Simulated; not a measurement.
Two structures of C$_{2}$H$_{10}$AlN, closed shell, reached by relaxing down either side of one saddle point (PBE0-D4/def2-TZVP). Energies are electronic, without zero-point energy. Program: an electronic-structure code. Basis: def2-TZVPP and def2-QZVPP. Cores are frozen in the correlated methods. Extrapolation: Hartree–Fock as exp(−7.88 √X), correlation as X^−2.97. First:

| atom | x (Å) | y (Å) | z (Å) |
| --- | --- | --- | --- |
| Al1 | 0.0451 | 0.3858 | -0.0204 |
| C2 | 1.6667 | -0.0862 | 0.9622 |
| C3 | -0.2209 | -0.0157 | -1.9141 |
| N4 | -1.2164 | 1.3037 | 0.8295 |
| H5 | -0.8994 | -2.2381 | 0.5438 |
| H6 | -1.3666 | -1.7395 | 0.8515 |
| H7 | 2.5093 | 0.5433 | 0.6559 |
| H8 | 1.5510 | 0.0307 | 2.0433 |
| H9 | 1.9664 | -1.1214 | 0.7703 |
| H10 | 0.0455 | -1.0515 | -2.1471 |
| H11 | -1.2544 | 0.1410 | -2.2350 |
| H12 | 0.4139 | 0.6175 | -2.5434 |
| H13 | -2.0722 | 1.6319 | 0.4123 |
| H14 | -1.1680 | 1.5985 | 1.7912 |

Second:

Al1  (-1.223, -0.051, -0.103)
C2  (1.722, -0.712, 1.090)
C3  (-0.391, -0.153, -1.864)
N4  (-1.448, 1.527, 0.672)
H5  (0.994, -1.525, 1.066)
H6  (-1.814, -1.306, 0.671)
H7  (1.225, 0.237, 1.303)
H8  (2.444, -0.914, 1.881)
H9  (2.235, -0.651, 0.131)
H10  (0.219, -1.054, -1.970)
H11  (-1.152, -0.191, -2.651)
H12  (0.246, 0.711, -2.071)
H13  (-1.151, 2.411, 0.290)
H14  (-1.908, 1.670, 1.556)
(Å)

(1) Which bonds change from the first to the second?

(2) Give the saddle point's structure and its height above each. (To be estimated.)

T1 diagnostic: at most 0.011.

Answers

(1) C₂H₈AlN ([CH3][Al]([CH3])[NH2]) + H₂ → CH₆AlN ([CH3][AlH][NH2]) + CH₄; bonds formed: Al1–H6, C2–H5; bonds broken: Al1–C2, H5–H6.

(2) Computed: 1.492 eV above the first and 1.780 eV above the second (CCSD(T) at an estimated basis limit (MP2 extrapolated from triple and quadruple zeta, plus CCSD(T) − MP2 in triple zeta)).
```
atom    x (Å)    y (Å)    z (Å)
 Al1  -0.4426   0.0504  -0.0073
  C2   1.3638  -0.4853   0.9901
  C3  -0.3045  -0.1528  -1.9354
  N4  -1.1451   1.4779   0.7932
  H5   0.0855  -1.2135   0.9431
  H6  -0.9159  -1.4938   0.6970
  H7   1.6131   0.5823   1.0657
  H8   1.5234  -0.8952   1.9905
  H9   2.0583  -0.9638   0.2984
 H10   0.0866  -1.1379  -2.2044
 H11  -1.2782  -0.0457  -2.4221
 H12   0.3601   0.6017  -2.3673
 H13  -1.8877   2.0160   0.3757
 H14  -1.1169   1.6597   1.7829
```

Labels in which every atom is bracketed show which atoms are joined, not bond orders.

For scale, one of the runs: CCSD(T)/def2-TZVPP, 275 basis functions, launched by `dft run in.yaml --threads 4 --pin off --events-out ev --progress --plain --max-ram 9574MiB`. Hardware: 4 CPU threads of an Intel Xeon, shared host. Wall time 3.3 min; peak host memory 7.4 GiB.
